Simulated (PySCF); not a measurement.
Al(F)(Cl)2(OH2) (AlCl2FH2O), SMILES O.[Cl][Al]([Cl])[F] (of its parts, which are bonded in the computed structure), neutral, multiplicity 1.

The structure is a stationary point at PBE-D3(BJ)/def2-SVP. The structure was generated by enumeration; whether it is a known compound was not checked.

Calculation: PBE-D3(BJ)/def2-SVP (PySCF).

Frequencies are harmonic and unscaled.

| mode | ν (cm⁻¹) | IR (km/mol) | moving atoms (share of kinetic energy) |
|---|---|---|---|
| 1 | 112 | 1.2 | O 36 %, Cl 26 %, F 21 %, H 14 % |
| 2 | 126 | 6.7 | O 42 %, Cl 31 %, F 11 %, H 11 % |
| 3 | 149 | 8.5 | Cl 49 %, Al 20 %, F 16 %, H 8 % |
| 4 | 195 | 19.1 | F 48 %, Cl 32 %, Al 9 %, H 9 % |
| 5 | 222 | 70.6 | Al 27 %, F 26 %, O 22 %, Cl 17 % |
| 6 | 268 | 64.0 | H 90 % |
| 7 | 403 | 7.5 | Cl 57 %, O 17 %, F 11 %, Al 9 % |
| 8 | 457 | 68.8 | Al 49 %, O 31 %, Cl 13 % |
| 9 | 517 | 252.8 | H 49 %, O 21 %, Cl 15 %, Al 15 % |
| 10 | 604 | 143.0 | H 38 %, Al 33 %, Cl 13 %, F 8 % |
| 11 | 675 | 119.7 | H 60 %, Al 21 %, O 9 % |
| 12 | 843 | 123.8 | Al 48 %, F 45 % |
| 13 | 1551 | 87.7 | H 93 % |
| 14 | 3599 | 61.4 | H 96 % |
| 15 | 3694 | 175.2 | H 93 % |
